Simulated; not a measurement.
All-electron atom: Cn in [Rn] 5f14 6d9 7s2 7d1 (a chosen configuration; the ground configuration is not known). All-electron calculation, scalar-relativistic Kohn-Sham, PBEsol, spin-polarised, spherical densities, point nucleus; open shells are filled with parallel spins first (spin-orbit coupling, left out, can overturn this in heavy ions). Program: a radial shooting solver on a logarithmic mesh with Libxc functionals.

Normalised radial functions P(r) = r R(r), r in bohr:

| r | 7s up |
|---|---|
| 0.0004473 | 0.0397 |
| 0.0005334 | 0.0433 |
| 0.0006361 | 0.0471 |
| 0.0007646 | 0.0512 |
| 0.0009117 | 0.0552 |
| 0.001087 | 0.0593 |
| 0.001296 | 0.0632 |
| 0.001546 | 0.0669 |
| 0.001858 | 0.0702 |
| 0.002216 | 0.0725 |
| 0.002642 | 0.0738 |
| 0.00315 | 0.0736 |
| 0.003757 | 0.0713 |
| 0.004516 | 0.0663 |
| 0.005385 | 0.0583 |
| 0.006421 | 0.0466 |
| 0.007656 | 0.0310 |
| 0.009203 | 0.0104 |
| 0.01097 | -0.0130 |
| 0.01309 | -0.0387 |
| 0.0156 | -0.0644 |
| 0.01861 | -0.0867 |
| 0.02237 | -0.1014 |
| 0.02667 | -0.1019 |
| 0.0318 | -0.0845 |
| 0.03792 | -0.0472 |
| 0.04522 | 0.0075 |
| 0.05436 | 0.0725 |
| 0.06481 | 0.1242 |
| 0.07729 | 0.1437 |
| 0.09216 | 0.1133 |
| 0.1099 | 0.0310 |
| 0.1321 | -0.0851 |
| 0.1575 | -0.1748 |
| 0.1878 | -0.1881 |
| 0.224 | -0.0977 |
| 0.2671 | 0.0676 |
| 0.321 | 0.2269 |
| 0.3828 | 0.2621 |
| 0.4565 | 0.1349 |
| 0.5443 | -0.1036 |
| 0.6491 | -0.3247 |
| 0.7802 | -0.3962 |
| 0.9303 | -0.2566 |
| 1.109 | 0.0388 |
| 1.323 | 0.3777 |
| 1.577 | 0.6454 |
| 1.896 | 0.7760 |
| 2.261 | 0.7510 |
| 2.696 | 0.6188 |
| 3.215 | 0.4389 |
| 3.864 | 0.2611 |
| 4.608 | 0.1346 |
| 5.495 | 0.0579 |
| 6.552 | 0.0212 |
| 7.813 | 0.0062 |
| 9.391 | 0.0013 |
| 11.2 | 0.0002 |
| 13.35 | 0.0000 |
| 15.92 | 0.0000 |
| 18.99 | 0.0000 |
| 22.82 | 0.0000 |
| 27.22 | 0.0000 |
| 32.45 | 0.0000 |

7s up: eigenvalue -15.883 eV, 6 radial nodes at r = 0.00998, 0.0442, 0.116, 0.250, 0.507, 1.09 bohr, <r> = 2.29 bohr, 90 % of the charge inside 3.31 bohr.

The run behind this needed 0.66 s of wall time on one thread of Arm Neoverse N1. The host was shared, so the time is rough.
